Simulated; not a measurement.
Reactions of `C[O][Ti]([F])([Cl])[SeH]`.

Isolated molecules relaxed with PBE0-D4/def2-TZVP; ΔE leaves out vibrations. CCSD(T)/CBS adds triple-zeta CCSD(T) − MP2 to the extrapolated MP2 energy (def2 sets, frozen cores). DFT in def2-TZVPP. B3LYP here is the variant with VWN-RPA as its local correlation; programs differ in this. def2 core potentials past Kr. For Mo, Se, Ti outer-core shells are correlated without core-valence functions, which leaves a few kJ/mol of doubt a bond. Scalar relativity is left out up to krypton. Each species was taken in one conformer, which may not be the lowest.

| reaction | B3LYP-D4 (kJ/mol) | B2PLYP (kJ/mol) | ωB97M-V (kJ/mol) | ωB97X-V (kJ/mol) |
| --- | --- | --- | --- | --- |
| `C[O][Ti]([F])([Cl])[SeH]` + `[O]=[Mo]([F])([Cl])([Cl])[Cl]` → `[F][Ti]([F])([Cl])[SeH]` + `C[O][Mo](=[O])([Cl])([Cl])[Cl]` | -31 | -32 | -33 | -33 |
| `C[O][Ti]([F])([Cl])[SeH]` + `C[SiH](F)F` → `C[Si](C)(F)F` + `[OH][Ti]([F])([Cl])[SeH]` | -82 | -80 | -93 | -86 |
| `C[O][Ti]([F])([Cl])[SeH]` + `SC[SiH2]S` → `S[SiH2]C[SeH]` + `C[O][Ti]([F])([SH])[Cl]` | 5 | 4 | 4 | 4 |
| `C[O][Ti]([F])([Cl])[SeH]` + `[SiH3]C1=C[SiH2]1` → `C[SiH2]C1=C[SiH2]1` + `[OH][Ti]([F])([Cl])[SeH]` | -70 | -69 | -80 | -74 |

Problem. Give the CCSD(T)/CBS values in the same order. (An estimate is asked.)

Solution. The program gave: -35, -87, 6, -76 kJ/mol.

Largest T1 diagnostic: 0.025, for `C[O][Mo](=[O])([Cl])([Cl])[Cl]`.

Wall-clock times of runs on species here (6 to 13 atoms): PBE0-D4/def2-TZVPP single point (12 runs), 1.7 to 7.5 s each on 2 to 4 threads, plus one NVIDIA H100 GPU for 3 of the runs; PBE0-D4/def2-TZVP vibrational analysis (7 runs), 75 s to 3 min each on 2 to 4 threads, plus one NVIDIA H100 GPU for one of the runs. They ran on various AMD EPYC and Arm Neoverse processors. The hosts and some GPUs were shared, so the times are rough. The program was a development build.
